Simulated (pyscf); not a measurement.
## Concerted two-bond exchange: H₃C–CH=OH⁺ -> H₃C–CH=OH⁺

Gas phase, singlet surface, charge 1. Bonds broken: C1–H4, C2–H7. Bonds formed: C1–H7, C2–H4. PySCF, gas phase, ωB97X-D3(BJ)/def2-SVP geometries. MP2 and CC: frozen core, UHF for open shells. ΔMP2 is the change of the MP2 total energy from the triple- to the quadruple-zeta basis.

Transition state (Å):

```xyz
8

C     -0.5203    -1.1412     0.3000
C     -0.5093     0.2600     0.1833
O     -0.0155     1.1429     1.0719
H     -0.1190     0.4180    -0.8725
H     -0.9641    -1.7255    -0.5190
H     -0.1141    -1.7022     1.1581
H     -1.5828     0.4840    -0.1165
H      0.4011     0.7408     1.8478
```

One imaginary mode, 560i cm⁻¹; descent along it reached the two sides named.

| bond | change | reactant side (Å) | saddle | product side |
|---|---|---|---|---|
| C1–H4 | breaks | 1.107 | 1.992 | 2.238 |
| C2–H7 | breaks | 1.103 | 1.137 | 2.081 |
| C1–H7 | forms | 2.238 | 1.986 | 1.107 |
| C2–H4 | forms | 2.081 | 1.137 | 1.103 |

Electronic energies relative to the reactant's lowest minimum found (kJ/mol):

```
level                             barrier  reaction energy  reverse barrier
--------------------------------  -------  ---------------  ---------------
ωB97X-D3(BJ)/def2-TZVP              212.3              0.0            212.3
PBE/def2-TZVP                       192.0              0.0            192.0
r²SCAN/def2-TZVP                    200.8              0.0            200.8
B3LYP-D3(BJ)/def2-TZVP              201.8              0.0            201.8
PBE0-D3(BJ)/def2-TZVP               205.0              0.0            205.0
M06-2X/def2-TZVP                    211.2              0.0            211.2
ωB97M-D3(BJ)/def2-TZVP              209.9              0.0            209.9
HF/def2-TZVP                        217.8              0.0            217.8
MP2/def2-QZVPP                      224.1              0.0            224.1
CCSD/def2-TZVPP                     217.1              0.0            217.1
CCSD(T)/def2-TZVPP                  215.0              0.0            215.0
CCSD(T)/def2-TZVPP + ΔMP2(QZVPP)    213.6              0.0            213.6
```

With CCSD(T)/def2-TZVPP + ΔMP2(QZVPP) energies and thermal terms (ideal gas, 1 atm, RRHO with modes under 100 cm⁻¹ raised to 100, one conformer, R ln 2 for rigid chiral ones), in kJ/mol:

| T (K) | ΔH‡ | ΔG‡ | ΔH | ΔG |
|---|---|---|---|---|
| 298 | 200.9 | 199.8 | 0.0 | 0.0 |
| 600 | 200.7 | 198.7 | 0.0 | 0.0 |
| 900 | 199.9 | 197.8 | 0.0 | 0.0 |
| 1200 | 198.5 | 197.3 | 0.0 | 0.0 |

One saddle was located; it need not be the lowest between these sides. The CCSD(T) − MP2 part came from the unnamed code, without density fitting, on the same reference.
